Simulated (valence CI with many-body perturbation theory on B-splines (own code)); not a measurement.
**Which ion has this spectrum?**

A relativistic CI+MBPT calculation for an atom or ion with 42 electrons gives these levels (eV):

```csv
J,Parity,E,g
4,even,0.00,1.21
2,even,4.92,1.22
0,even,17.58,
3,even,101.97,1.30
4,even,102.26,1.19
1,even,105.08,1.20
5,even,107.53,1.13
6,even,107.91,1.09
2,even,111.81,1.01
3,even,112.95,1.07
0,even,117.56,
1,even,121.58,1.29
4,even,122.00,1.05
3,even,122.53,1.05
```

The energies are calculated, and their last digits are not significant.

Task: Which is it?
A. Bh65+
B. Sg64+
C. No60+
D. Rf62+

Result: D. Rf62+, ground level (4d3/2^4 4d5/2^2) J=4.

Timing: the calculation behind this took 19 min on one thread of Intel Xeon at 2.3 GHz. The host was shared with other jobs.
